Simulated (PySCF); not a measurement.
Isomers of C7H18P2, mass 164.088 u with the commonest isotopes. Level of theory: PySCF 2.14.0, PBE0-D3(BJ)/def2-SVP geometry optimisation, gas phase. One conformer each, none proved a minimum here; rigid rotors.

Question: Order these by out-of-plane moment Σ m c² = (Ia + Ib − Ic)/2, largest first.
A. `[CH3:1][P:2]([CH2:3][CH2:4][PH2:5])[C:6]([CH3:7])([CH3:8])[CH3:9]` with C1–P2–C3–C4 -62°, P2–C3–C4–P5 -45°, C3–C4–P5–H -158° and -63°
B. `[CH3:1][CH2:2][P:3]([CH2:4][CH2:5][PH2:6])[CH:7]([CH3:8])[CH3:9]` with C1–C2–P3–C4 160°, C2–P3–C4–C5 -82°, P3–C4–C5–P6 -176°, C4–C5–P6–H -76° and -170°, C2–P3–C7–C8 61°
C. `[CH3:1][CH:2]([CH3:3])[P:4]([CH3:5])[CH2:6][P:7]([CH3:8])[CH3:9]` with C1–C2–P4–C5 65°, C2–P4–C6–P7 -176°, P4–C6–P7–C8 -177°

Answer: A (106.84 u·Å²), C (85.61 u·Å²), B (36.38 u·Å²).

Question: Order these by radius of gyration √(Σ m r²/M), largest first.
A. `[CH3:1][CH:2]([CH3:3])[P:4]([CH3:5])[CH2:6][P:7]([CH3:8])[CH3:9]` with C1–C2–P4–C5 65°, C2–P4–C6–P7 -176°, P4–C6–P7–C8 -177°
B. `[CH3:1][P:2]([CH2:3][CH2:4][PH2:5])[C:6]([CH3:7])([CH3:8])[CH3:9]` with C1–P2–C3–C4 -62°, P2–C3–C4–P5 -45°, C3–C4–P5–H -158° and -63°
C. `[CH3:1][CH2:2][P:3]([CH2:4][CH2:5][PH2:6])[CH:7]([CH3:8])[CH3:9]` with C1–C2–P3–C4 160°, C2–P3–C4–C5 -82°, P3–C4–C5–P6 -176°, C4–C5–P6–H -76° and -170°, C2–P3–C7–C8 61°

Answer: C (2.711 Å), A (2.531 Å), B (2.446 Å).

Question: Order these by rotational constant B, smallest first.
A. `[CH3:1][CH:2]([CH3:3])[P:4]([CH3:5])[CH2:6][P:7]([CH3:8])[CH3:9]` with C1–C2–P4–C5 65°, C2–P4–C6–P7 -176°, P4–C6–P7–C8 -177°
B. `[CH3:1][CH2:2][P:3]([CH2:4][CH2:5][PH2:6])[CH:7]([CH3:8])[CH3:9]` with C1–C2–P3–C4 160°, C2–P3–C4–C5 -82°, P3–C4–C5–P6 -176°, C4–C5–P6–H -76° and -170°, C2–P3–C7–C8 61°
C. `[CH3:1][P:2]([CH2:3][CH2:4][PH2:5])[C:6]([CH3:7])([CH3:8])[CH3:9]` with C1–P2–C3–C4 -62°, P2–C3–C4–P5 -45°, C3–C4–P5–H -158° and -63°

Answer: B (548.3 MHz), A (567.6 MHz), C (598.1 MHz).

```
         SMILES  point group  Ia (u·Å²)  Ib (u·Å²)  Ic (u·Å²)      κ  μa (D)  μb (D)  μc (D)
CC(C)P(C)CP(C)C           C1     246.25     890.35     965.38  -0.94    0.24    1.09    1.19
CP(CCP)C(C)(C)C           C1     243.39     844.95     874.67  -0.97    0.82    0.66    1.89
  CCP(CCP)C(C)C           C1     320.27     921.66    1169.16  -0.80    0.85    0.79    1.10
```

Run times: 3 timed runs behind this (PBE0-D3(BJ)/def2-SVP geometry optimisation; inputs of 27 atoms) took 4.1 to 4.9 min of wall time each, on one thread of Arm Neoverse V1 or Arm Neoverse V2. The hosts were shared with other jobs.
